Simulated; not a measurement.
Species: Db+. Configuration: [Rn] 5f13 6d5 (not the ground configuration). Calculated with a radial shooting solver on a logarithmic mesh with Libxc functionals: non-relativistic Kohn-Sham, SCAN, spin-polarised, spherical densities, point nucleus; open shells are filled with parallel spins first (spin-orbit coupling, left out, can overturn this in heavy ions); meta-GGA in the generalised Kohn-Sham scheme; relativity is left out, which matters for an element this heavy.

Unscreened Slater integrals over Kohn-Sham orbitals (eV). They are taken over the spin-up orbitals.

integral,value
"F0(6d,6d)",11.468
"F2(6d,6d)",6.0171
"F4(6d,6d)",3.9813
"F0(6d,6p)",13.198
"F2(6d,6p)",6.5358
"G1(6d,6p)",7.7008
"G3(6d,6p)",4.7907
"F0(6d,5f)",14.582
"F2(6d,5f)",3.9652
"F4(6d,5f)",1.9066
"G1(6d,5f)",1.3808
"G3(6d,5f)",1.2033
"G5(6d,5f)",0.95714
"F0(6d,6s)",13.579
"G2(6d,6s)",5.2710
"F0(6p,6p)",16.204
"F2(6p,6p)",8.8905
"F0(6p,5f)",19.372
"F2(6p,5f)",7.1873
"G2(6p,5f)",3.1725
"G4(6p,5f)",2.5472
"F0(6p,6s)",16.998
"G1(6p,6s)",11.776
"F0(5f,5f)",29.491
"F2(5f,5f)",14.945
"F4(5f,5f)",9.9090
"F6(5f,5f)",7.3399
"F0(5f,6s)",21.001
"G3(5f,6s)",3.6606
"F0(6s,6s)",17.956

Derived for the open shells (J is the average intra-shell exchange parameter used in DFT+U). 5f: F4/F2 = 0.663, F6/F2 = 0.491, J = (286 F2 + 195 F4 + 250 F6)/6435 = 1.250 eV. 6d: Racah B = F2/49 - 5 F4/441 = 0.07766 eV, C = 35 F4/441 = 0.3160 eV, C/B = 4.07, F4/F2 = 0.662, J = (F2 + F4)/14 = 0.7142 eV.

Timing: the calculation behind this took 0.23 s (wall time) on one thread (processor not recorded).
